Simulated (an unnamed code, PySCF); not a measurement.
heptane (C$_{7}$H$_{16}$), singlet, geometry from GFN2-xTB. Base run: CASSCF(2,3)/STO-3G run with PySCF.

PySCF was given this input:
```python
from pyscf import gto, scf, mcscf
import numpy

mol = gto.Mole()
mol.atom = '''
    C    -3.797392    0.306757   -0.078152
    C    -2.526953   -0.447859    0.293791
    C    -1.270783    0.306899   -0.134479
    C     0.006443   -0.443327    0.234985
    C     1.261784    0.312301   -0.193728
    C     2.539813   -0.437052    0.175255
    C     3.788240    0.322936   -0.255617
    H    -4.679038   -0.247579    0.235482
    H    -3.850770    0.456275   -1.154487
    H    -3.816093    1.282354    0.403058
    H    -2.501669   -0.605207    1.374623
    H    -2.536335   -1.431053   -0.182482
    H    -1.296733    0.464594   -1.215476
    H    -1.262067    1.290437    0.341624
    H    -0.002589   -1.427124   -0.240774
    H     0.032071   -0.601445    1.316016
    H     1.271148    1.295840    0.282359
    H     1.236482    0.469997   -1.274740
    H     2.531105   -1.420245   -0.301034
    H     2.565772   -0.594399    1.256071
    H     3.790588    0.472573   -1.333256
    H     4.685944   -0.227605    0.016389
    H     3.825265    1.298652    0.224289
'''
mol.basis = 'sto-3g'
mol.charge = 0
mol.spin = 0
mol.verbose = 4
mol.build()

mf = scf.RHF(mol)
mf.kernel()
mc = mcscf.CASSCF(mf, 3, 2)
mc.fix_spin_(ss=0.0)
mc.kernel()
occ = numpy.linalg.eigvalsh(mc.fcisolver.make_rdm1(mc.ci, mc.ncas, mc.nelecas))[::-1]
ss = mc.fcisolver.spin_square(mc.ci, mc.ncas, mc.nelecas)[0]
print('natural occupations', occ.round(4), ' <S^2>', round(ss, 4))
```

Programs used: unnamed code, PySCF; a row that names a program was run with it.

Each row names what was changed in the base input (with any setting that the change needs).

| change | ΔE vs base (kcal/mol) | natural occupations | <S^2> of the state |
|---|---|---|---|
| base | 0.000 | 1.98 0.02 0.00 | 0.00 |
| correction = SC-NEVPT2 | … | 1.98 0.02 0.00 | 0.00 |
| active space = 6 electrons, 6 orbitals | … | … | 0.00 |
| conv_tol = 1e-5 | 0.000 | 1.98 0.02 0.00 | 0.00 |
| state_average = 2 states | 7.76 | - | - |
| orbitals = fixed (CASCI) | 9.08 | 2.00 0.00 0.00 | 0.00 |
| active space = 8 electrons, 8 orbitals | -31.84 | 1.98 1.98 1.98 1.98 0.02 0.02 0.02 0.02 | 0.00 |
| orbitals = fixed (CASCI); correction = SC-NEVPT2 | … | 2.00 0.00 0.00 | 0.00 |
| start = MP2 natural orbitals | 0.016 | 1.98 0.02 0.00 | 0.00 |
| code = unnamed | 0.034 | - | - |
| solver = newton | 7.32 | 2.00 0.00 0.00 | 0.00 |

Question: Fill in the missing entries.

Answer: 
- correction = SC-NEVPT2, ΔE vs base (kcal/mol): -220.4
- active space = 6 electrons, 6 orbitals, ΔE vs base (kcal/mol): -20.74
- active space = 6 electrons, 6 orbitals, natural occupations: 1.99 1.98 1.98 0.02 0.02 0.01
- orbitals = fixed (CASCI); correction = SC-NEVPT2, ΔE vs base (kcal/mol): -218.7

Active orbitals are taken around the Fermi level unless the row says otherwise; CASSCF can end in different local minima, and two programs can end on different orbitals. State-averaged rows give the lowest state.
